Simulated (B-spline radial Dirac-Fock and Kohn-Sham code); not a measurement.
# Elastic scattering of 1.43 keV electrons by the free moscovium atom

Level of theory: relativistic (Dirac) partial waves in the static field of the Dirac-Fock atom with Furness-McCarthy exchange, without polarisation or absorption potentials; a radial B-spline solver.

Input file task.json (cfg lists n, l and occupation; rrms is the nuclear radius in fm):

```json
{"items": [{
  "Z": 115,
  "q": 0,
  "cfg": [[1, 0, 2], [2, 0, 2], [2, 1, 6], [3, 0, 2], [3, 1, 6], [3, 2, 10], [4, 0, 2], [4, 1, 6], [4, 2, 10], [4, 3, 14], [5, 0, 2], [5, 1, 6], [5, 2, 10], [5, 3, 14], [6, 0, 2], [6, 1, 6], [6, 2, 10], [7, 0, 2], [7, 1, 3]],
  "A": 290,
  "rrms": 6.1036,
  "do": "elastic",
  "energies": [[1430.0, 0]],
  "theta": [0, 0.5, 1, 2, 4, 8, 12, 16, 24, 32, 45, 60, 75, 90, 105, 120, 135, 150, 165, 180]
}]}
```

Run with: `python xray2_run.py task.json out`

```tsv
θ (°)	dσ/dΩ (a₀²/sr)	Sherman function
0	275	0.000
0.5	271	0.000
1	259	0.000
2	220	0.000
4	127	0.000
8	33.1	0.003
12	10.3	0.009
16	4.44	0.011
24	1.53	-0.030
32	0.652	-0.086
45	0.367	0.124
60	0.165	0.217
75	0.0661	-0.526
90	0.238	0.038
105	0.0534	0.404
120	0.105	-0.374
135	0.255	-0.157
150	0.00376	-0.651
165	0.513	0.003
180	1.17	0.000
```

The total elastic cross section is 11.2 a₀², the first transport cross section 2.26 a₀² and the second, weighted with (3/2) sin²θ, 2.37 a₀². The mean deflection is ⟨1 − cos θ⟩ = 0.201, and 8.9 % of the collisions scatter beyond 90°.

On this grid of angles the cross section has minima near 75°, 105°, 150°, from interference among the few low partial waves with large phase shifts.

Values without a named source are computed, but for edge energies of neutral atoms, which are taken from tables.
